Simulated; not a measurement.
Consider the hydrogenolysis of a C–C bond: `CBCC#CC` + H₂ → `C#CC` + `CBC`.

Program: an electronic-structure code. Geometries: PBE0-D4/def2-TZVP. ΔE: electronic, gas phase. CBS: MP2 limit from def2 TZ/QZ plus the TZ coupled-cluster correction, frozen cores. This one scheme is used for every species. Functionals use def2-TZVPP. One conformer a species, not always the lowest.

CCSD(T)/CBS gives -44.6 kJ/mol.

Task: Another level gave -35.2 kJ/mol. Which?
A. r2SCAN-D4/def2-TZVPP
B. HF/def2-TZVPP
C. CCSD/def2-TZVPP
D. SCS-MP2/def2-TZVPP

Result: A. r2SCAN-D4 -35.2, SCS-MP2/def2-TZVPP -42.6, CCSD/def2-TZVPP -52.1, HF/def2-TZVPP -77.1 kJ/mol.

Largest T1 diagnostic among the species: 0.011.

From PBE to PBE0 (25 % exact exchange), in def2-TZVPP and without D4, ΔE moves by −5.6 kJ/mol. The D4 term adds +11.9 kJ/mol with B3LYP and +6.9 kJ/mol with PBE0; it sums over pairs of atoms, weighted by their polarisabilities, and B3LYP, whose exchange is more repulsive, gets the larger term.

B3LYP here is the variant with VWN-RPA as its local correlation; programs differ in this.

CCSD(T)/CBS has its own doubt, a few kJ/mol and more with outer-core shells, so smaller differences from it don't rank the levels.

Wall-clock times of runs on species here (2 to 15 atoms): PBE0-D4/def2-TZVPP single point (4 runs), 0.05 to 3 s each; CCSD(T)/def2-TZVPP single point (4 runs), 0.1 s to 9.3 min each. They ran on 2 to 4 threads of Arm Neoverse V1 or Intel Xeon Platinum 8488C (where recorded). Some hosts were shared with other jobs. The program was a development build.
